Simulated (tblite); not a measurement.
Compound: C7H7S (doublet state).
Z-matrix (Å and degrees, GFN2-xTB geometry), rows numbered from 1:
```
C 
C   1  1.3477
C   2  1.4089  1  123.90
C   3  1.3871  2  124.79  1   179.61
C   4  1.3967  3  127.77  2  -179.76
C   5  1.3932  4  113.51  3   179.97
C   6  1.3681  5  113.09  4     0.03
S   7  1.7163  6  112.46  5    -0.06
H   1  1.0771  2  121.29  3     0.06
H   1  1.0749  2  121.75  3  -179.91
H   2  1.0835  1  119.46  3   179.94
H   3  1.0819  2  118.18  1    -0.35
H   5  1.0751  4  122.17  3    -0.02
H   6  1.0758  5  123.95  4  -179.95
H   7  1.0715  6  128.17  5  -179.99
```

Computed values, GFN2-xTB/tblite, gas phase, harmonic and unscaled. Errors from tens to a few hundred cm⁻¹ against measured bands are possible. One conformer, not necessarily the lowest. Open shells enter through the occupations alone, without spin polarisation, and single modes of such species can be off by tens of per cent.

Harmonic wavenumbers (cm⁻¹): 96.5, 131.3, 157.6, 248.9, 348.0, 401.1, 442.6, 541.2, 594.9, 595.5, 671.1, 703.3, 738.0, 761.1, 787.2, 832.0, 850.2, 853.3, 956.1, 992.3, 1074.6, 1084.6, 1162.5, 1210.0, 1231.0, 1263.3, 1293.1, 1378.0, 1397.2, 1438.9, 1489.3, 1570.2, 3047.0, 3064.1, 3106.5, 3122.2, 3135.2, 3145.1, 3166.3.

A = 4862, B = 1077, C = 882.0 MHz; mass 123.027 u (most abundant isotopes); point group Cs, symmetry number 1; spin multiplicity 2.

What is the zero-point energy?

Half the sum of the wavenumbers: 24541 cm⁻¹ = 70.17 kcal/mol.

Give the ideal-gas entropy at 350 K and 1 bar in the rigid-rotor, harmonic-oscillator model (classical rotation).

Translation 41.16, rotation 29.11, vibration 21.84, spin (R ln 2) 1.38: S = 93.5 cal/(mol K).

And Cp and H(350 K) − H(0)?

Cp = 36.20 cal/(mol K), of which vibrations give 28.25 (their classical limit is 39 R = 77.5); H(350 K) − H(0) = 7.23 kcal/mol without the zero-point energy, 4.45 from vibrations.

How do the functions run with temperature in this model?

| T (K) | S (cal/(mol K)) | Cp (cal/(mol K)) | H − H(0) (kcal/mol) | G − H(0) (kcal/mol) | ln q(vib) |
| --- | --- | --- | --- | --- | --- |
| 50 | 57.0 | 10.3 | 0.43 | -2.42 | 0.10 |
| 100 | 65.3 | 14.0 | 1.04 | -5.49 | 0.60 |
| 298.15 | 88.1 | 31.5 | 5.47 | -20.78 | 3.66 |
| 373.15 | 95.9 | 38.2 | 8.09 | -27.68 | 5.02 |
| 500 | 108.4 | 47.3 | 13.54 | -40.64 | 7.43 |
| 750 | 130.0 | 59.0 | 26.95 | -70.52 | 12.21 |
| 1000 | 148.0 | 66.2 | 42.67 | -105.33 | 16.75 |

q(vib) and H(0) count from the zero-point level.

Blend soft modes into free rotors: weight 1/[1 + (100 cm⁻¹/ν̃)⁴] for the oscillator and the rest for a rotor with moment μB/(μ + B), μ = h/(8π²ν), B = 10⁻⁴⁴ kg m². What vibrational entropy results?

21.26 cal/(mol K) in place of 21.84, which changes −T·S at 350 K by +0.20 kcal/mol.

What must be added to the electronic energy to get the Gibbs energy at 350 K and 1 bar?

ZPE + [H(350 K) − H(0)] − T·S = 70.17 + 7.23 − 32.72 = 44.68 kcal/mol.

Which modes carry the vibrational entropy at 350 K?

96.5 cm⁻¹: 3.84; 131.3 cm⁻¹: 3.24; 157.6 cm⁻¹: 2.88; 248.9 cm⁻¹: 2.03; 348.0 cm⁻¹: 1.44; 401.1 cm⁻¹: 1.20 cal/(mol K); the other 33 give 7.21 together.

Hindered rotation and anharmonicity are outside this model. Other conformers, if any are populated, would add a mixing term that is left out.

Cost: the GFN2-xTB harmonic vibrations run behind this (15 atoms in its input) needed 0.38 s (wall time) on one thread of Arm Neoverse V2. The host was shared, so the time is rough.
